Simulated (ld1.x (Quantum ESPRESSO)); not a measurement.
## Logarithmic derivatives: cadmium, PAW

```json
{
 "Element": "cadmium",
 "Generator": "ld1.x (Quantum ESPRESSO) 7.5",
 "Type": "PAW",
 "Functional": "LDA (PZ)",
 "Relativity": "scalar-relativistic",
 "Frozen core": "[Ar] 3d10",
 "Valence charge": "20",
 "Reference configuration": "4s2 4p6 4d10 5s1.5 5p0.5",
 "Partial waves": "4s (bound): rcut 1.30, rcutus 1.45 bohr; 5s (bound): rcut 1.30, rcutus 1.45 bohr; 4p (bound): rcut 1.30, rcutus 1.75 bohr; 5p (bound): rcut 1.30, rcutus 1.75 bohr; 4d (bound): rcut 1.00, rcutus 1.35 bohr; 4d channel at 0.05 Ry: rcut 1.00, rcutus 1.35 bohr",
 "Local potential": "all-electron potential smoothed inside 1.10 bohr (lloc = -2)",
 "Core correction": "Bessel-smoothed model core inside 1.40 bohr",
 "Augmentation charge": "BESSEL, radius 0.70 bohr"
}
```

The phase is arctan(r·u′/u) with u = r·R(r), unwrapped; energies in Ry, scanned from -10 to 5 Ry. A pole is an energy at which the radial function vanishes at the test radius. The pseudo phase is shifted by a multiple of π to meet the all-electron one at the reference energy, and phase errors are pseudo minus all-electron; the curves can meet again beyond the range given. Levels narrower than the energy grid can be missing from the lists of poles.

Question: For each channel, where are the poles, and over which energies does the pseudopotential scatter like the atom?

Answer:

```json
{"channel": "s", "radius (bohr)": "1.91", "reference energy (Ry)": "-0.49", "poles, all-electron": "-7.73", "poles, pseudo": "-7.73", "unbroken range about the reference energy with phases within 0.05 rad": "the whole range", "phase error 1 Ry above the reference energy (rad)": "-0.002"}
{"channel": "p", "radius (bohr)": "1.91", "reference energy (Ry)": "-0.14", "poles, all-electron": "-4.74", "poles, pseudo": "-4.74", "unbroken range about the reference energy with phases within 0.05 rad": "the whole range", "phase error 1 Ry above the reference energy (rad)": "-0.000"}
{"channel": "d", "radius (bohr)": "1.91", "reference energy (Ry)": "-0.95", "poles, all-electron": "-0.11", "poles, pseudo": "-0.11", "unbroken range about the reference energy with phases within 0.05 rad": "the whole range", "phase error 1 Ry above the reference energy (rad)": "+0.000"}
```

The ghost test of this file was not conclusive. Its overlap operator is not positive definite in a basis up to 400 Ry (lowest eigenvalue p -0.16), so the file is unfit for use: the generalised eigenproblem breaks down once the basis is large enough, and its test numbers describe a broken file.

Phases in the s channel:

```csv
E (Ry),all-electron,pseudo
-10.00,1.371,1.371
-9.52,1.358,1.358
-9.04,1.339,1.338
-8.56,1.295,1.295
-8.08,0.955,0.954
-7.60,-1.643,-1.643
-7.12,-1.727,-1.727
-6.64,-1.757,-1.757
-6.16,-1.777,-1.777
-5.68,-1.794,-1.794
-5.20,-1.811,-1.811
-4.72,-1.830,-1.830
-4.24,-1.850,-1.850
-3.76,-1.874,-1.874
-3.28,-1.903,-1.903
-2.80,-1.939,-1.939
-2.32,-1.985,-1.986
-1.84,-2.048,-2.048
-1.36,-2.137,-2.137
-0.88,-2.272,-2.272
-0.40,-2.492,-2.492
0.08,-2.858,-2.858
0.56,-3.368,-3.369
1.04,-3.829,-3.832
1.52,-4.125,-4.129
2.00,-4.303,-4.307
2.48,-4.416,-4.420
2.96,-4.493,-4.498
3.44,-4.549,-4.554
3.92,-4.591,-4.597
4.40,-4.625,-4.632
4.88,-4.653,-4.662
```

Run time: the run behind this took 2.1 s on one thread (processor not recorded).
